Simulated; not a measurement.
Question: The mean radii <r> (bohr) of the occupied orbitals of an atom or ion are listed with their occupations. Calculated with a radial shooting solver on a logarithmic mesh with Libxc functionals: non-relativistic Kohn-Sham, TPSS, spin-polarised, spherical densities, point nucleus; meta-GGA in the generalised Kohn-Sham scheme.

| orbital | occ. | <r> |
|---|---|---|
| 1s down | 1 | 0.01496 |
| 1s up | 1 | 0.01496 |
| 2s up | 1 | 0.06239 |
| 2s down | 1 | 0.06239 |
| 2p up | 3 | 0.05256 |
| 2p down | 3 | 0.05256 |
| 3s up | 1 | 0.1541 |
| 3s down | 1 | 0.1541 |
| 3p up | 3 | 0.1459 |
| 3p down | 3 | 0.1459 |
| 3d up | 5 | 0.1259 |
| 3d down | 5 | 0.1259 |
| 4s up | 1 | 0.3227 |
| 4s down | 1 | 0.3227 |
| 4p up | 3 | 0.3206 |
| 4p down | 3 | 0.3206 |
| 4d up | 5 | 0.3134 |
| 4d down | 5 | 0.3134 |
| 4f up | 7 | 0.2936 |
| 4f down | 7 | 0.2936 |
| 5s up | 1 | 0.6329 |
| 5s down | 1 | 0.6325 |
| 5p up | 3 | 0.6489 |
| 5p down | 3 | 0.6485 |
| 5d up | 5 | 0.6850 |
| 5d down | 5 | 0.6847 |
| 5f up | 2 | 0.7607 |
| 6s up | 1 | 1.141 |
| 6s down | 1 | 1.144 |

Name the element and its charge. Open shells, if any, are filled with parallel spins first.

Answer: Z = 101, mendelevium, charge +19: Md19+ in [Hg] 5f2. The 1s radius gives Z: for a bare nucleus <r> = 1.5/Z, 0.01485 bohr for Z = 101, and screening makes it slightly larger (0.01496 here). The occupations add up to 82, and the charge is Z minus that.

Cost: the calculation behind this took 0.25 s on one thread (processor not recorded).
